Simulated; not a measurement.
Correlation energies from several functionals, in hartree. Species: Hg [Hg]; Ar3+ [Ne] 3s2 3p3; Rf4+ [Rn] 5f14; H 1s1. All-electron calculation, non-relativistic Kohn-Sham, exchange-only B88, spin-polarised, spherical densities, point nucleus. Program: a radial shooting solver on a logarithmic mesh with Libxc functionals. Every spin shell is full or empty, so the densities are truly spherical. Functionals are evaluated on that one density, not self-consistently.

\begin{tabular}{lrrrr}
functional & Hg & Ar3+ & Rf4+ & H \\ \hline
PW92 & -8.3194 & -1.2297 & -11.042 & -0.021969 \\
PZ & -8.3263 & -1.2231 & -11.057 & -0.022110 \\
Wigner & -4.3251 & -0.71115 & -5.4701 & 0 \\
PBE & -4.8996 & -0.56374 & -6.6517 & -0.0056752 \\
LYP & -4.3428 & -0.62037 & -5.6488 & 0 \\
P86 & -5.5075 & -0.64529 & -7.4371 & -0.0023473 \\
AM05 & -7.8380 & -1.1154 & -10.469 & -0.019187 \\
B95 & -6.0709 & -0.67698 & -8.3540 & 0 \\
Tao-Mo & -4.7901 & -0.51793 & -6.5359 & 0 \\
\end{tabular}

Cost: 4 timed runs behind this took 0.05 to 0.3 s of wall time each, on one thread (processor not recorded).
